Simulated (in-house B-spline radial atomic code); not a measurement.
Orbital energies and mean radii along the 82-electron series, configuration [Xe] 4f14 5d10 5f2 6s2. The effective charge is n√(-2ε), a non-relativistic measure. Computed with a radial B-spline atomic code at the basis-set limit: Dirac-Hartree-Fock, average of the configuration, finite nuclei.

For ions that NIST doesn't list, the configuration is carried over from the isoelectronic series.

```json
{"ion": "Bk15+", "Z": "97", "energy of 5f5/2 (Eh)": "-9.85", "mean radius of 5f5/2 (bohr)": "0.8959", "energy of 5p1/2 (Eh)": "-22.662", "mean radius of 5p1/2 (bohr)": "0.61863", "energy of 6s1/2 (Eh)": "-10.875", "mean radius of 6s1/2 (bohr)": "1.1486", "effective charge of 5f5/2": "22.192"}
{"ion": "Cf16+", "Z": "98", "energy of 5f5/2 (Eh)": "-10.957", "mean radius of 5f5/2 (bohr)": "0.8625", "energy of 5p1/2 (Eh)": "-24.373", "mean radius of 5p1/2 (bohr)": "0.60459", "energy of 6s1/2 (Eh)": "-11.892", "mean radius of 6s1/2 (bohr)": "1.1143", "effective charge of 5f5/2": "23.407"}
{"ion": "Es17+", "Z": "99", "energy of 5f5/2 (Eh)": "-12.11", "mean radius of 5f5/2 (bohr)": "0.83211", "energy of 5p1/2 (Eh)": "-26.146", "mean radius of 5p1/2 (bohr)": "0.59107", "energy of 6s1/2 (Eh)": "-12.95", "mean radius of 6s1/2 (bohr)": "1.082", "effective charge of 5f5/2": "24.607"}
{"ion": "Fm18+", "Z": "100", "energy of 5f5/2 (Eh)": "-13.308", "mean radius of 5f5/2 (bohr)": "0.80428", "energy of 5p1/2 (Eh)": "-27.98", "mean radius of 5p1/2 (bohr)": "0.57806", "energy of 6s1/2 (Eh)": "-14.047", "mean radius of 6s1/2 (bohr)": "1.0516", "effective charge of 5f5/2": "25.796"}
{"ion": "Md19+", "Z": "101", "energy of 5f5/2 (Eh)": "-14.551", "mean radius of 5f5/2 (bohr)": "0.77866", "energy of 5p1/2 (Eh)": "-29.878", "mean radius of 5p1/2 (bohr)": "0.5655", "energy of 6s1/2 (Eh)": "-15.184", "mean radius of 6s1/2 (bohr)": "1.0228", "effective charge of 5f5/2": "26.973"}
{"ion": "No20+", "Z": "102", "energy of 5f5/2 (Eh)": "-15.838", "mean radius of 5f5/2 (bohr)": "0.75496", "energy of 5p1/2 (Eh)": "-31.839", "mean radius of 5p1/2 (bohr)": "0.55339", "energy of 6s1/2 (Eh)": "-16.362", "mean radius of 6s1/2 (bohr)": "0.99562", "effective charge of 5f5/2": "28.141"}
{"ion": "Lr21+", "Z": "103", "energy of 5f5/2 (Eh)": "-17.169", "mean radius of 5f5/2 (bohr)": "0.73293", "energy of 5p1/2 (Eh)": "-33.864", "mean radius of 5p1/2 (bohr)": "0.54168", "energy of 6s1/2 (Eh)": "-17.58", "mean radius of 6s1/2 (bohr)": "0.96981", "effective charge of 5f5/2": "29.3"}
{"ion": "Rf22+", "Z": "104", "energy of 5f5/2 (Eh)": "-18.544", "mean radius of 5f5/2 (bohr)": "0.71239", "energy of 5p1/2 (Eh)": "-35.955", "mean radius of 5p1/2 (bohr)": "0.53036", "energy of 6s1/2 (Eh)": "-18.839", "mean radius of 6s1/2 (bohr)": "0.94526", "effective charge of 5f5/2": "30.45"}
{"ion": "Db23+", "Z": "105", "energy of 5f5/2 (Eh)": "-19.962", "mean radius of 5f5/2 (bohr)": "0.69316", "energy of 5p1/2 (Eh)": "-38.111", "mean radius of 5p1/2 (bohr)": "0.51941", "energy of 6s1/2 (Eh)": "-20.14", "mean radius of 6s1/2 (bohr)": "0.92187", "effective charge of 5f5/2": "31.592"}
{"ion": "Sg24+", "Z": "106", "energy of 5f5/2 (Eh)": "-21.423", "mean radius of 5f5/2 (bohr)": "0.67512", "energy of 5p1/2 (Eh)": "-40.335", "mean radius of 5p1/2 (bohr)": "0.5088", "energy of 6s1/2 (Eh)": "-21.482", "mean radius of 6s1/2 (bohr)": "0.89955", "effective charge of 5f5/2": "32.728"}
{"ion": "Bh25+", "Z": "107", "energy of 5f5/2 (Eh)": "-22.927", "mean radius of 5f5/2 (bohr)": "0.65814", "energy of 5p1/2 (Eh)": "-42.627", "mean radius of 5p1/2 (bohr)": "0.49852", "energy of 6s1/2 (Eh)": "-22.867", "mean radius of 6s1/2 (bohr)": "0.87821", "effective charge of 5f5/2": "33.857"}
{"ion": "Hs26+", "Z": "108", "energy of 5f5/2 (Eh)": "-24.473", "mean radius of 5f5/2 (bohr)": "0.64211", "energy of 5p1/2 (Eh)": "-44.989", "mean radius of 5p1/2 (bohr)": "0.48854", "energy of 6s1/2 (Eh)": "-24.294", "mean radius of 6s1/2 (bohr)": "0.85778", "effective charge of 5f5/2": "34.981"}
{"ion": "Mt27+", "Z": "109", "energy of 5f5/2 (Eh)": "-26.062", "mean radius of 5f5/2 (bohr)": "0.62696", "energy of 5p1/2 (Eh)": "-47.422", "mean radius of 5p1/2 (bohr)": "0.47885", "energy of 6s1/2 (Eh)": "-25.765", "mean radius of 6s1/2 (bohr)": "0.83821", "effective charge of 5f5/2": "36.099"}
{"ion": "Ds28+", "Z": "110", "energy of 5f5/2 (Eh)": "-27.694", "mean radius of 5f5/2 (bohr)": "0.6126", "energy of 5p1/2 (Eh)": "-49.927", "mean radius of 5p1/2 (bohr)": "0.46943", "energy of 6s1/2 (Eh)": "-27.279", "mean radius of 6s1/2 (bohr)": "0.81942", "effective charge of 5f5/2": "37.211"}
```

How does the screening of 5f5/2 change?

Z less the effective charge goes from 74.81 at Z = 97 to 72.79 at Z = 110.

Time and hardware: 14 timed runs behind this took 0.87 to 2.1 s of wall time each (median 1.4 s), on one thread (processor not recorded).
